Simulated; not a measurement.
The structure below was handed to an optimiser as a first guess. C2H9NSi2, drawn as N[C@@H]1C[SiH2][SiH2]1.

```xyz
14

N      1.7002     0.8755    -0.5236
C      0.7249     0.3774     0.4458
Si    -1.5021    -0.8732    -0.1561
C      0.3263    -1.0951     0.1857
Si    -0.9403     1.2136     0.2183
H      2.5911     0.3449    -0.3881
H      1.3652     0.6748    -1.4946
H      1.0945     0.5233     1.4839
H     -2.3471    -1.4428     0.9036
H     -1.8469    -1.1316    -1.5617
H      0.4796    -1.7191     1.0914
H      0.8402    -1.5369    -0.6945
H     -1.0017     2.0506    -0.9893
H     -1.4840     1.7385     1.4793
```
Charge 0, spin multiplicity 1.

**Question.** What does the optimisation end at, by PBE0/def2-TZVP, restricted?

**Answer.** After 15 energy evaluations the energy has fallen by 61.6 kJ/mol and the intended bonds are there. The end point (C1): minimum.

Final geometry:
```xyz
14

N      1.9140     0.9186     0.0092
C      0.6634     0.3059     0.3984
Si    -1.6136    -0.9959     0.0869
C      0.2685    -1.0736    -0.2104
Si    -0.9691     1.2385     0.0251
H      2.7006     0.3106     0.2086
H      1.9288     1.1138    -0.9840
H      0.6741     0.1900     1.4908
H     -2.0054    -1.4999     1.4319
H     -2.4810    -1.6315    -0.9399
H      0.8316    -1.9190     0.1943
H      0.4320    -1.0528    -1.2948
H     -0.9438     1.7757    -1.3673
H     -1.4002     2.3195     0.9514
```

Another start of this set ends 100.3 kJ/mol lower at this level (CC[Si@H]1N[SiH2]1; C1). Bonds are judged by distance (1.2 times the sum of covalent radii, 1.32 for bridging hydrogen, 1.5 where pieces are held stiffly; atoms across a flat four-ring of two O, N, S or halogen bridges, and doubly bridged s-block atoms, are not joined).
